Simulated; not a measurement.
Ionisation ladder of neodymium, from Nd to Nd21+. Each ion is in the ground configuration listed by NIST, and IE = E(next ion) - E(this ion). Method: Dirac Kohn-Sham, PBE, spin-unpolarised, spherical densities, finite nucleus; open shells fill j = l - 1/2 first; Fermi nuclear charge, rms radius 4.9123 fm; computed with a radial shooting solver on a logarithmic mesh with Libxc functionals.

species          configuration  E (hartree)  IE, Delta-SCF (eV)  -e(HOMO) (eV)   HOMO  <r> HOMO (bohr)  IE, NIST (eV)       kind  error (eV)
Nd                [Xe] 4f4 6s2   -9629.3831               5.793          1.840  4f5/2             1.12          5.525       exp.      +0.268
Nd+               [Xe] 4f4 6s1   -9629.1702              10.776          7.738  4f5/2             1.10          10.78  semi-emp.      -0.007
Nd2+                  [Xe] 4f4   -9628.7742              22.531         14.666  4f5/2             1.08          22.09  semi-emp.      +0.441
Nd3+                  [Xe] 4f3   -9627.9462              40.244         30.930  4f5/2            0.969          40.60  semi-emp.      -0.356
Nd4+                  [Xe] 4f2   -9626.4673              68.109         49.962  4f5/2            0.897              -                      -
Nd5+     [Kr] 4d10 4f2 5s2 5p5   -9623.9644              81.889         65.328  4f5/2            0.879             84     theory      -2.111
Nd6+     [Kr] 4d10 4f2 5s2 5p4   -9620.9550              96.115         81.395  4f5/2            0.862             99     theory      -2.885
Nd7+     [Kr] 4d10 4f2 5s2 5p3   -9617.4228              110.74         98.115  4f5/2            0.846            114     theory        -3.3
Nd8+     [Kr] 4d10 4f2 5s2 5p2   -9613.3532              130.73         115.45  4f5/2            0.832            136     theory        -5.3
Nd9+     [Kr] 4d10 4f2 5s2 5p1   -9608.5490              146.58         133.80  4f5/2            0.817            152     theory        -5.4
Nd10+        [Kr] 4d10 4f2 5s2   -9603.1622              165.99         152.72  4f5/2            0.802            168     theory        -2.0
Nd11+        [Kr] 4d10 4f1 5s2   -9597.0622              193.57         179.52  4f5/2            0.770            195     theory        -1.4
Nd12+            [Kr] 4d10 5s2   -9589.9488              225.95         216.81  5s1/2             1.22            221     theory        +4.9
Nd13+            [Kr] 4d10 5s1   -9581.6454              244.47         235.15  5s1/2             1.21          243.0  semi-emp.        +1.5
Nd14+                [Kr] 4d10   -9572.6613              389.66         373.44  4d5/2            0.668            389     theory        +0.7
Nd15+                 [Kr] 4d9   -9558.3415              422.58         406.01  4d5/2            0.659            420     theory        +2.6
Nd16+                 [Kr] 4d8   -9542.8119              456.19         439.27  4d5/2            0.650            453     theory        +3.2
Nd17+                 [Kr] 4d7   -9526.0472              490.48         473.22  4d5/2            0.641            489     theory        +1.5
Nd18+                 [Kr] 4d6   -9508.0225              525.42         507.84  4d5/2            0.633            522     theory        +3.4
Nd19+                 [Kr] 4d5   -9488.7138              561.00         543.11  4d5/2            0.625            562     theory        -1.0
Nd20+                 [Kr] 4d4   -9468.0972              602.82         584.44  4d3/2            0.611            602     theory        +0.8
Nd21+                 [Kr] 4d3   -9445.9441              639.98         621.30  4d3/2            0.604            638     theory        +2.0

Reference values: NIST Atomic Spectra Database (exp. = measured, semi-emp. = semi-empirical, theory = theoretical value adopted there). Errors are taken from the NIST values before rounding. The ionisation energy per charge of the ion left behind rises most, in proportion, at Nd14+ ([Kr] 4d10), from 17.462 to 25.977 eV. Against the entries that are not theoretical the mean signed error is +1.3 % and the largest +4.9 %. Spin polarisation and multiplet splitting are left out, so open shells lie too high by an amount that depends on their filling.

Beside tabulated values, note that spin-unpolarised runs miss the spin-polarisation part of the exchange energy of open shells. No tabulated value is given for the 4+ ions of Nd, Pm and Eu to Yb, where it belongs to another shell than the one emptied here.

Timing: 23 timed runs behind this took 0.1 to 3.6 s of wall time each (median 0.13 s), on one thread (processor not recorded).
